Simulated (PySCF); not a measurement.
Ranking problems on computed properties.

All species are isolated and taken at one optimised geometry, non-relativistic unless stated. Electronic properties by PySCF.

Dipoles, sizes and rotational constants follow the conformer. The torsions of the flexible species, by atom-mapped SMILES:
- `[CH2:1]=[CH:2][C:3](=[CH2:4])[C:5]1=[CH:6][C@H:7]([F:8])[CH2:9]1`: C1–C2–C3–C4 156°, C2–C3–C5–C6 -19°
- `[CH:1]#[C:2][SiH2:3][Si@H:4]([SiH2:5][CH3:6])[SiH2:7][CH:8]=[O:9]`: C2–Si3–Si4–Si5 -72°, Si3–Si4–Si5–C6 57°, Si3–Si4–Si7–C8 62°, Si4–Si7–C8–O9 -4°
- `[CH3:1][C:2]([CH3:3])([CH3:4])[C:5]([CH3:6])([F:7])[F:8]`: C1–C2–C5–C6 180°
- `[CH3:1][CH:2]([CH3:3])[n:4]1[cH:5][cH:6][p:7][c:8]1[Cl:9]`: C1–C2–N4–C5 -62°
- `[CH3:1][O:2][c:3]1[cH:4][n:5]([SiH:6]([CH3:7])[CH3:8])[n:9][n:10]1`: C1–O2–C3–C4 180°, C4–N5–Si6–C7 -119°
- `[CH2:1]=[CH:2][C@@H:3]1[CH2:4][C@@H:5]1[N:6]([SiH3:7])[SiH3:8]`: C1–C2–C3–C4 -146°, C4–C5–N6–Si7 -151°
- `[CH3:1][C@@H:2]([F:3])[c:4]1[cH:5][cH:6][cH:7][cH:8][cH:9]1`: C1–C2–C4–C5 90°
- `[CH3:1][CH2:2][SiH:3]([CH2:4][CH3:5])[S:6][CH3:7]`: C1–C2–Si3–C4 -56°, C2–Si3–C4–C5 -174°, C2–Si3–S6–C7 -55°
- `[CH3:1][O:2][C@@H:3]1[C@@H:4]([SiH3:5])[C@H:6]1[O:7][CH:8]=[O:9]`: C1–O2–C3–C4 154°, C4–C6–O7–C8 159°, C6–O7–C8–O9 0°
- `[CH2:1]=[CH:2][C@H:3]([SiH3:4])[O:5][C:6](=[O:7])[O:8][CH3:9]`: C1–C2–C3–Si4 -89°, C2–C3–O5–C6 -155°, C3–O5–C6–O7 -2°, O5–C6–O8–C9 -179°

The conformers of `COC(=O)[Si@@H]1CCCO1` aren't listed.

Question: Rank by HOMO energy, lowest first (PBE0/pcSseg-1 at GFN2-xTB geometries).
A. `C=CC(=C)C1=C[C@H](F)C1`
B. `C#C[SiH2][Si@H]([SiH2]C)[SiH2]C=O`
C. `CC(C)(C)C(C)(F)F`
D. `COC(=O)[Si@@H]1CCCO1`

Answer: C (-8.90 eV), D (-7.48 eV), B (-7.11 eV), A (-6.79 eV).

Question: Rank by HOMO–LUMO gap, lowest first (PBE0/pcSseg-1 at GFN2-xTB geometries).
A. `CC(C)n1ccpc1Cl`
B. `C=C[C@@H]1C[C@@H]1N([SiH3])[SiH3]`
C. `CC[SiH](CC)SC`
D. `COC1=CN([SiH](C)C)N=N1`
E. `C=CC(=C)C1=C[C@H](F)C1`
F. `C[C@@H](F)c1ccccc1`
G. `C#C[SiH2][Si@H]([SiH2]C)[SiH2]C=O`

Answer: E (5.39 eV), G (5.53 eV), A (5.89 eV), D (6.36 eV), B (6.69 eV), F (6.96 eV), C (7.15 eV).

Question: Rank by dipole moment, lowest first (PBE0/pcSseg-1 at GFN2-xTB geometries).
A. `C1(C(=C)[C@@H](F)CC1=C)=C`
B. `C=C[C@H]([SiH3])OC(=O)OC`
C. `C=CC(=C)C1=C[C@H](F)C1`
D. `CC(C)N1C=CP=C1Cl`
E. `C=C[C@@H]1C[C@@H]1N([SiH3])[SiH3]`
F. `C[C@@H](F)C1=CC=CC=C1`
G. `CO[C@@H]1[C@@H]([SiH3])[C@H]1OC=O`
H. `COc1cn([SiH](C)C)nn1`

Answer: B (0.28 D), E (0.67 D), G (0.90 D), A (1.54 D), F (1.75 D), C (2.10 D), H (2.61 D), D (4.12 D).

Question: Rank by smallest rotational constant, highest first (GFN2-xTB).
A. `C#C[SiH2][Si@H]([SiH2]C)[SiH2]C=O`
B. `C=C[C@@H]1C[C@@H]1N([SiH3])[SiH3]`
C. `CC(C)(C)C(C)(F)F`
D. `CC(C)n1ccpc1Cl`
E. `C=C[C@H]([SiH3])OC(=O)OC`

Answer: C (1.739 GHz), B (0.860 GHz), D (0.724 GHz), E (0.644 GHz), A (0.435 GHz).

Timing: 12 timed runs behind this (PBE0/pcSseg-1 NMR shielding; inputs of 18 to 21 atoms) took 33 s to 2.9 min of wall time each (median 63 s), on one thread of various AMD EPYC, Arm Neoverse and Intel Xeon processors (where recorded). Some hosts were shared, so the times are rough.
